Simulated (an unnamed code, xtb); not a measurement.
PBE against B3LYP (VWN5) for SbBr3, multiplicity 1. Each level is taken at its own relaxed geometries (xtb for GFN2-xTB; the unnamed code for the rest; where no basis is named, def2-TZVP with def2 ECPs; DFT functionals carry a dispersion term only where D3 is named).

The structure compared is the lowest at B3LYP (VWN5) among those that both levels reach and that pass the checks made (modes over 15 cm⁻¹, clear bonding, no singlet with degenerate open orbitals and, where defined, T1 under 0.022 for singlets or 0.03 for open shells and <S²> within 0.1 of the pure value). Its geometry at B3LYP (VWN5):

```xyz
4

Sb     0.0057     0.0011     0.8982
Br     0.5270    -2.1671    -0.3000
Br     1.6101     1.5410    -0.3115
Br    -2.1427     0.6250    -0.2867
```
Charge 0, spin multiplicity 1.

```tsv
quantity	GFN2-xTB	PBE	B3LYP (VWN5)	PBE − B3LYP (VWN5)
mean Br–Sb bond (Å)	2.552	2.531	2.532	-0.001
highest mode (cm⁻¹)	226	242	244	-2
harmonic zero-point energy (kcal/mol)	1.24	1.35	1.37	-0.02
```

The ab initio and DFT runs are restricted. Only some starts were tried; other isomers or loose complexes may lie lower. Modes are matched by rank, not by symmetry. 

B3LYP (VWN5) is itself an approximate functional, so these are differences between two approximations. Differences are taken before rounding.
Bonds are judged by distance (1.2 times the sum of covalent radii, 1.32 for bridging hydrogen, 1.5 where pieces are held stiffly; atoms across a flat four-ring of two O, N, S or halogen bridges, and doubly bridged s-block atoms, are not joined).
